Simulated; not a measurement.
Final energies of W(O)2Cl ([O]=[W](=[O])[Cl]) in kcal/mol relative to the state "doublet", each level at its own relaxed geometry (unnamed code in def2-TZVP with def2 ECPs; the program runs unrestricted). A star marks a level that ends at another structure (bonds, symmetry or shape) than PBE0. An optimiser finds the nearest stationary point, so a lower structure may exist.

The multiplicity alone is fixed; the levels may sit in different spatial states of the open shells.

The structure taken as zero, at PBE0/def2-TZVP with def2 ECPs:

```xyz
4

W      0.1423     0.1164     0.2119
O      1.5917    -0.5765    -0.3396
O     -0.6200    -0.9115     1.3289
Cl    -1.1140     1.3716    -1.2012
```
Charge 0, spin multiplicity 2.

| state | ends at PBE0 as | PBE | r2SCAN | B3LYP (VWN5) | PBE0 |
|---|---|---|---|---|---|
| quartet | bonds of the start, trigonal planar (Cs) | 73.1* | 69.1 | 67.8 | [?] |
| doublet | bonds of the start, pyramidal, angles summing to 350° (Cs) | 0.0 | 0.0 | 0.0 | 0.0 |

Q: Estimate the withheld PBE0 energies.

A: 
- quartet, PBE0: 66.6

* quartet, PBE: same bonds, trigonal planar (C2v); against PBE0: O–W 1.78 against 1.68/1.93 Å; sorted bond angles differing by up to 9°, perhaps another electronic state.

Spin–orbit coupling is left out, which matters for heavy atoms.
